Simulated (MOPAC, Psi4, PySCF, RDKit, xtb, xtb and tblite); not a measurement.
Two geometries of SMILES CCc1ccccc1OC (C9H12O), singlet, relaxed at GFN2-xTB with one dihedral held; other torsions can differ between them too.

Structure A

```
22

C      2.3028    -1.3742     0.0614
C      1.2687    -1.2290    -1.0559
C     -0.0502    -0.7823    -0.4952
C     -1.0521    -1.6962    -0.2024
C     -2.2554    -1.2917     0.3474
C     -2.4688     0.0473     0.6221
C     -1.4816     0.9745     0.3436
C     -0.2715     0.5672    -0.2037
O      0.7406     1.4716    -0.4662
C      0.4226     2.4966    -1.3793
H      1.9656    -2.1000     0.7985
H      2.4455    -0.4173     0.5564
H      3.2563    -1.7054    -0.3440
H      1.6291    -0.4898    -1.7737
H      1.1449    -2.1844    -1.5699
H     -0.8865    -2.7417    -0.4213
H     -3.0244    -2.0191     0.5610
H     -3.4033     0.3730     1.0544
H     -1.6430     2.0194     0.5645
H      1.3394     3.0667    -1.5221
H      0.0967     2.0828    -2.3402
H     -0.3582     3.1638    -1.0003
```

Structure B

```
22

C      2.3690    -1.1838     0.0209
C      1.2592    -1.3897    -1.0117
C     -0.0511    -0.8465    -0.5080
C     -1.0798    -1.7329    -0.2098
C     -2.2774    -1.3123     0.3375
C     -2.4670     0.0298     0.6138
C     -1.4665     0.9324     0.3126
C     -0.2662     0.5131    -0.2540
O      0.6704     1.5054    -0.4649
C      1.1629     1.6872    -1.7760
H      2.1242    -1.7093     0.9414
H      2.4858    -0.1288     0.2548
H      3.3150    -1.5663    -0.3567
H      1.5421    -0.9150    -1.9529
H      1.1466    -2.4586    -1.2075
H     -0.9274    -2.7854    -0.4042
H     -3.0530    -2.0309     0.5565
H     -3.3911     0.3743     1.0533
H     -1.5892     1.9857     0.5143
H      2.1369     1.2051    -1.9098
H      0.4630     1.3110    -2.5261
H      1.2868     2.7630    -1.9148
```

**Question.** Which is lower in energy at the level B3LYP-D3(BJ)/def2-SVP // GFN2-xTB (Psi4 1.11), and by how much?

**Answer.** A is lower, by 1.97 kcal/mol (dihedral C3–C8–O9–C10: 120° in A, 60° in B).

E(B) − E(A) in kcal/mol at the other levels, on the same two geometries: GFN2-xTB (xtb and tblite) 2.41; MMFF94 // GFN2-xTB (RDKit) 3.09; B3LYP/def2-SVP // GFN2-xTB (Psi4) 2.56; PBE/def2-SVP // GFN2-xTB (Psi4) 2.28; PBE-D3(BJ)/def2-SVP // GFN2-xTB (Psi4) 1.92; UFF // GFN2-xTB (RDKit) 4.17; PM6, restricted, heats of formation // GFN2-xTB (MOPAC) 1.24; AM1, restricted, heats of formation // GFN2-xTB (MOPAC) 2.05; GFN1-xTB // GFN2-xTB (xtb) 2.34; restricted B3LYP/6-31G*, spherical d, density fitting // GFN2-xTB (PySCF) 2.55; restricted Hartree-Fock/6-31G*, spherical d, density fitting // GFN2-xTB (PySCF) 3.23; restricted Hartree-Fock/LANL2DZ, density fitting // GFN2-xTB (PySCF) 2.94.
